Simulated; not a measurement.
These are the eigenvalues of the occupied orbitals of an atom or ion with whole-number occupations (hartree). Calculated with a radial shooting solver on a logarithmic mesh with Libxc functionals: Dirac Kohn-Sham, relativistic LDA (MacDonald-Vosko exchange, VWN5 correlation), spin-unpolarised, spherical densities, finite nucleus; Fermi nuclear charge, rms radius of each element as measured or else 0.836 A^(1/3) + 0.57 fm.

orbital  eigenvalue
1s1/2     -5214.063
2s1/2     -1034.220
2p1/2     -1002.956
2p3/2     -791.8040
3s1/2     -292.6346
3p1/2     -278.0616
3p3/2     -228.1508
3d3/2     -205.2978
3d5/2     -195.6206
4s1/2     -101.4605
4p1/2     -94.64591
4p3/2     -80.85079
4d3/2     -70.08709
4d5/2     -67.59210
4f5/2     -53.38658
4f7/2     -52.67521
5s1/2     -46.01092
5p1/2     -43.02928
5p3/2     -38.72482
5d3/2     -34.11215

Which element is it, and in what charge state? The configuration may be excited. Open shells, if any, fill j = l - 1/2 first.

Answer. Z = 100, fermium, charge +31: Fm31+ in [Xe] 4f14 5d1. The list shows which subshells hold electrons but not how many an open one holds; the 1s level, -5214.1 hartree, gives Z - s = 102.1 by -(Z - s)^2/2, which with screening and relativity narrows Z to a few neighbours, and the depths of the outer levels then fix element, charge and occupations together.

Run time: the calculation behind this took 0.13 s (wall time) on one thread (processor not recorded).
